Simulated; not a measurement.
Total energies of (MeBe-mu-H)2 (C2H8Be2) from the program at PBE0-D4/def2-TZVP, gas phase (1 Eh = 27.2114 eV = 2625.5 kJ/mol). The reference geometry is relaxed at PBE-D4/def2-TZVP.

Cartesian coordinates in Å:
```
Be -0.911 0.289 0.323
C -2.451 0.753 0.836
H -0.370 -1.008 -0.169
Be 0.914 -0.273 -0.329
C 2.452 -0.751 -0.835
H 0.373 1.025 0.162
H -2.461 1.688 1.417
H -2.947 -0.022 1.443
H -3.112 0.920 -0.035
H 3.046 -1.098 0.030
H 3.032 0.066 -1.293
H 2.435 -1.589 -1.549
```

```tsv
state	geometry	energy (Eh)
charge 0 singlet	reference	-110.40060
charge 1 doublet	reference	-110.02923
free Be atom (singlet)	–	-14.63549
free C atom (triplet)	–	-37.80537
free H atom (doublet)	–	-0.50104
```

Question: Work out the vertical ionisation energy to the doublet.

Answer: E(charge 1 doublet) − E(charge 0 singlet) = -110.02923 − (-110.40060) = 0.37137 Eh = 10.11 eV. For comparison, −ε of the highest occupied level is 8.13 eV at this level, 1.98 eV less.

Question: What is the binding energy per atom against free atoms?

Answer: Atoms: 2 × (-14.63549) + 2 × (-37.80537) + 8 × (-0.50104) = -108.89004 Eh. Binding: -108.89004 − (-110.40060) = 1.51056 Eh = 41.10 eV, or 3.43 eV for each of 12 atoms (no zero-point energy, no counterpoise term).

Of two timed runs behind this (PBE0-D4/def2-TZVP single point; inputs of 12 atoms), the shorter needed 1.8 s of wall time and the longer 3.4 s, on 2 threads of Arm Neoverse V1. Launch command: `dft run in.yaml --threads 2 --pin off --events-out ev --progress --plain --max-ram 4352MiB`. The hosts were shared, so the times are rough. The program was a development build.
